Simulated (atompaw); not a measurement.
# Reading a pseudo-wave (fermium)

Columns: radius, all-electron u(r) and pseudo u(r) of the 6d shell (level -0.50 eV) of fermium in the configuration [Xe] 4f14 5d10 5f12 6s2 6p6 6d0 7s2 7p0; PBE, scalar-relativistic, PAW (atompaw) scheme, atompaw 4.2.0.5.

```csv
r (bohr),all-electron,pseudo
0.115,-0.0460,0.0001
0.231,0.1190,0.0006
0.346,0.0225,0.0019
0.462,-0.1236,0.0046
0.577,-0.1835,0.0090
0.692,-0.1579,0.0154
0.808,-0.0824,0.0245
0.923,0.0104,0.0364
1.038,0.1026,0.0515
1.154,0.1860,0.0703
1.269,0.2562,0.0927
1.385,0.3140,0.1191
1.500,0.3597,0.1491
1.615,0.3952,0.1825
1.731,0.4225,0.2192
1.846,0.4426,0.2578
1.962,0.4572,0.2977
2.077,0.4671,0.3369
2.192,0.4735,0.3740
2.308,0.4770,0.4073
2.423,0.4783,0.4344
2.538,0.4779,0.4542
2.654,0.4761,0.4662
2.769,0.4733,0.4705
2.885,0.4696,0.4693
3.000,0.4653,0.4653
```

How many radial nodes do the two functions have?

The all-electron 6d function has n − l − 1 = 3; the pseudo-wave has 0, since the states of the same l below it are removed with the core.

Is the pseudo-wave norm-conserving?

No, it belongs to a PAW set: the norm inside the radius is not constrained, and the difference is carried by the augmentation charge.

Time and hardware: the atompaw run behind this needed 42 s (wall time) on one thread (processor not recorded).
